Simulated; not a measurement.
Species: the ruthenium ion Ru4+. Configuration: [Kr] 4d4. Calculated with a radial shooting solver on a logarithmic mesh with Libxc functionals: scalar-relativistic Kohn-Sham, BP86, spin-polarised, spherical densities, point nucleus; open shells are filled with parallel spins first (spin-orbit coupling, left out, can overturn this in heavy ions).

X-ray form factor f0, the Fourier transform of the density (f0(0) = 40):

sin(theta)/lambda (1/angstrom),f0 (electrons)
0.05,39.590
0.1,38.423
0.15,36.662
0.2,34.526
0.25,32.235
0.3,29.970
0.4,25.945
0.5,22.812
0.6,20.431
0.8,16.879
1,13.937
1.25,10.813
1.5,8.514
2,6.096

Cost: the run behind this took 0.26 s on one thread (processor not recorded).
